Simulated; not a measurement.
Values are calculated unless marked as measured or tabulated.
Species: Ds. Configuration: [Rn] 5f14 6d9 7s1 (a chosen configuration; the ground configuration is not known). Code: a radial shooting solver on a logarithmic mesh with Libxc functionals. Model: Dirac Kohn-Sham, PBE, spin-unpolarised, spherical densities, point nucleus; open shells are shared between the two j in proportion to 2j + 1.

Unscreened Slater integrals over Kohn-Sham orbitals (hartree). Large and small components are both included.

| integral | value |
|---|---|
| F0(6d5/2,6d5/2) | 0.44902 |
| F2(6d5/2,6d5/2) | 0.23052 |
| F4(6d5/2,6d5/2) | 0.15142 |
| F0(6d5/2,6d3/2) | 0.47013 |
| F2(6d5/2,6d3/2) | 0.24162 |
| G2(6d5/2,6d3/2) | 0.24016 |
| G4(6d5/2,6d3/2) | 0.15842 |
| F0(6d5/2,7s1/2) | 0.37988 |
| G2(6d5/2,7s1/2) | 0.14778 |
| F0(6d5/2,6p3/2) | 0.53232 |
| F2(6d5/2,6p3/2) | 0.25162 |
| G1(6d5/2,6p3/2) | 0.28251 |
| G3(6d5/2,6p3/2) | 0.17609 |
| F0(6d3/2,6d3/2) | 0.49442 |
| F2(6d3/2,6d3/2) | 0.25699 |
| F0(6d3/2,7s1/2) | 0.39120 |
| G2(6d3/2,7s1/2) | 0.13276 |
| F0(6d3/2,6p3/2) | 0.56853 |
| F2(6d3/2,6p3/2) | 0.28244 |
| G1(6d3/2,6p3/2) | 0.33563 |
| G3(6d3/2,6p3/2) | 0.20905 |
| F0(7s1/2,7s1/2) | 0.34256 |
| F0(7s1/2,6p3/2) | 0.41955 |
| G1(7s1/2,6p3/2) | 0.058796 |
| F0(6p3/2,6p3/2) | 0.69264 |
| F2(6p3/2,6p3/2) | 0.37867 |

The run behind this took 0.22 s of wall time on one thread (processor not recorded).
